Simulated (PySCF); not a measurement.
Job file and geometry (Å, from GFN2-xTB) of a spin–spin coupling run on `FBC1=CC[C@H]1F`, C$_{4}$H$_{5}$BF$_{2}$, B3LYP/pcJ-1 indirect spin-spin coupling, non-relativistic, gas phase (PySCF); density fitting, a coarse starting grid and PySCF grid level 2 are the driver's defaults:

```
$ OMP_NUM_THREADS=1 python probes_run.py task.json out

{"job": {"kind": "j", "xc": "B3LYP", "basis": "pcJ-1"}, "charge": 0, "multiplicity": 1}
F      2.850701    -0.250083    -0.955659
B      2.088193    -0.190364     0.119717
C      0.570799    -0.008086    -0.067347
C     -0.257551     0.137953    -1.123029
C     -1.522289     0.142223    -0.323052
C     -0.591848     0.054200     0.911174
F     -0.779071    -1.053159     1.698468
H      2.622787    -0.280787     1.159752
H     -0.089830     0.239791    -2.180033
H     -2.140375    -0.745058    -0.450794
H     -2.147262     1.031740    -0.393266
H     -0.603055     0.920946     1.578041
```

Task: What does the program print?

Result: 
```
coarse grid: 10704 points
cycle   1  E = -379.8406019816  dE =  8.858e-01  |g| = 6.925e-01  |ddm| = 3.026e+00
cycle   2  E = -379.7540226908  dE =  8.658e-02  |g| = 1.056e+00  |ddm| = 1.171e+00
cycle   3  E = -379.9190758475  dE = -1.651e-01  |g| = 9.788e-02  |ddm| = 7.211e-01
cycle   4  E = -379.9205684096  dE = -1.493e-03  |g| = 5.003e-02  |ddm| = 1.031e-01
cycle   5  E = -379.9211116249  dE = -5.432e-04  |g| = 7.243e-03  |ddm| = 4.158e-02
cycle   6  E = -379.9211158372  dE = -4.212e-06  |g| = 6.171e-03  |ddm| = 1.064e-02
cycle   7  E = -379.9211253541  dE = -9.517e-06  |g| = 5.725e-04  |ddm| = 4.664e-03
final grid: 106112 points
cycle   8  E = -379.9791331330  dE = -1.691e-04  |g| = 6.492e-03  |ddm| = 2.189e-02
cycle   9  E = -379.9791251135  dE =  8.019e-06  |g| = 9.163e-03  |ddm| = 1.078e-02
cycle  10  E = -379.9791411203  dE = -1.601e-05  |g| = 8.682e-04  |ddm| = 6.407e-03
cycle  11  E = -379.9791411718  dE = -5.152e-08  |g| = 5.751e-04  |ddm| = 9.869e-04
cycle  12  E = -379.9791412304  dE = -5.857e-08  |g| = 8.740e-05  |ddm| = 4.254e-04
cycle  13  E = -379.9791412318  dE = -1.398e-09  |g| = 4.191e-05  |ddm| = 8.562e-05
cycle  14  E = -379.9791412322  dE = -4.401e-10  |g| = 7.045e-06  |ddm| = 3.728e-05
converged SCF energy = -379.9791412322

Indirect spin-spin couplings (Hz)
  i      j    bonds     total        FC       PSO       DSO        SD
  0 F    1 B    1   -169.675   -97.262   -70.223     0.460    -2.649
  0 F    2 C    2     18.927    22.428    -2.599     0.029    -0.931
  0 F    3 C    3     16.818     4.817     4.951    -0.017     7.067
  0 F    4 C    4     -0.714    -1.167     0.629    -0.236     0.060
  0 F    5 C    3     12.922    10.551     1.309    -0.205     1.266
  0 F    6 F    4     -1.612     0.084    -1.396    -0.725     0.424
  0 F    7 H    2     63.404    71.102    -7.184    -1.437     0.922
  0 F    8 H    4     -1.147    -1.120    -0.253     0.182     0.043
  0 F    9 H    5      2.277     2.561     0.602    -0.856    -0.031
  0 F   10 H    5      1.956     2.290     0.697    -0.938    -0.092
  0 F   11 H    4     -1.906    -1.459     0.516    -0.930    -0.033
  1 B    2 C    1     81.124    82.214    -1.706     0.342     0.274
  1 B    3 C    2      1.736    -0.459     1.272    -0.035     0.958
  1 B    4 C    3      7.119     6.828     0.309    -0.084     0.067
  1 B    5 C    2      5.137     5.034     0.012     0.032     0.059
  1 B    6 F    3     -0.602    -0.366    -0.222     0.020    -0.034
  1 B    7 H    1    157.208   157.045    -1.513     1.061     0.614
  1 B    8 H    3      2.018     1.842     0.391    -0.203    -0.011
  1 B   10 H    4      0.310     0.291     0.380    -0.372     0.011
  1 B   11 H    3      0.068     0.113    -0.005    -0.028    -0.012
  2 C    3 C    1     50.701    61.825   -11.354     0.230         -
  2 C    4 C    2     -4.676    -4.307    -0.397     0.028         -
  2 C    5 C    1     34.164    34.555    -0.689     0.298         -
  2 C    6 F    2     17.886    15.992    -0.047    -0.012     1.953
  2 C    7 H    2     20.292    20.546    -0.261     0.007         -
  2 C    8 H    2      3.391     5.158    -1.269    -0.498         -
  2 C    9 H    3      4.757     5.001     0.098    -0.342         -
  2 C   10 H    3      8.286     8.561     0.146    -0.421         -
  2 C   11 H    2     -1.046    -1.088     0.115    -0.073         -
  3 C    4 C    1     32.585    33.709    -1.339     0.215         -
  3 C    5 C    2     -7.630    -7.596    -0.103     0.069         -
  3 C    6 F    3     14.034    14.449     0.466    -0.302    -0.579
  3 C    7 H    3      4.799     4.598     0.559    -0.357         -
  3 C    8 H    1    178.480   178.714    -1.037     0.803         -
  3 C    9 H    2     -8.496    -8.563     0.244    -0.177         -
  3 C   10 H    2     -6.539    -6.599     0.289    -0.228         -
  3 C   11 H    3      6.164     6.437     0.106    -0.379         -
  4 C    5 C    1     31.164    30.209     0.686     0.270         -
  4 C    6 F    2     21.009    17.111     1.675    -0.076     2.298
  4 C    7 H    4      0.395     0.364     0.312    -0.282         -
  4 C    8 H    2      5.808     5.985     0.240    -0.417         -
  4 C    9 H    1    149.275   147.781     0.584     0.910         -
  4 C   10 H    1    139.873   138.300     0.714     0.859         -
  4 C   11 H    2     -0.079    -0.165     0.241    -0.155         -
  5 C    6 F    1   -270.996  -307.206    16.708     0.847    18.655
  5 C    7 H    3      0.580     0.594    -0.072     0.058         -
  5 C    8 H    3     18.577    18.734     0.368    -0.525         -
  5 C    9 H    2     -6.775    -7.106     0.380    -0.048         -
  5 C   10 H    2     -3.370    -3.510     0.210    -0.070         -
  5 C   11 H    1    167.575   166.999    -0.669     1.245         -
  6 F    7 H    4      0.416     0.161     0.198     0.097    -0.041
  6 F    8 H    4      6.159     5.289     1.987    -1.661     0.543
  6 F    9 H    3      8.991     7.944     0.954     0.258    -0.164
  6 F   10 H    3      5.318     4.858     1.936    -1.553     0.077
  6 F   11 H    2     61.118    58.088     7.584    -1.037    -3.518
  7 H    9 H    5     -0.816    -0.750     1.018    -1.084         -
  7 H   10 H    5     -0.568    -0.510     1.039    -1.097         -
  8 H    9 H    3      2.305     2.384     1.308    -1.387         -
  8 H   10 H    3      1.961     2.039     1.207    -1.284         -
  8 H   11 H    4      1.392     1.556     1.862    -2.025         -
  9 H   10 H    2    -19.752   -19.908     2.541    -2.385         -
  9 H   11 H    3      1.528     1.612     2.242    -2.327         -
 10 H   11 H    3      4.211     4.237    -0.142     0.116         -
```

Size and cost of the density-fitted run: 239 basis functions, 82 s wall time on 1 thread of an Arm Neoverse N1, shared host; peak memory 0.94 GiB.
